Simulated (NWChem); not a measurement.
CH$_{7}$BO; SMILES of its parts B.OC

```xyz
10

B     -0.2529     1.4044    -0.0005
H     -0.8804     1.3462    -1.0519
H     -0.9459     1.4122     1.0021
H      0.6656     2.2067    -0.0014
C     -0.2721    -1.2030    -0.0037
O      0.5362    -0.0336     0.0871
H     -0.8357    -1.2151    -0.9488
H     -0.9762    -1.1566     0.8348
H      0.3631    -2.0948     0.0901
H      1.2175    -0.0331    -0.5972
```
Atoms are numbered in this order, from 1.

All runs: NWChem. Structure relaxed at the PBE0/def2-SVP level.

Question: What does the run give for TPSSh/def2-SVP? Quantities: highest occupied level (eV); orbital gap (eV); dipole (D).

Answer: 
| Item | Value |
|---|---|
| highest occupied level (eV) | -7.11 |
| orbital gap (eV) | 7.36 |
| dipole (D) | 4.99 |
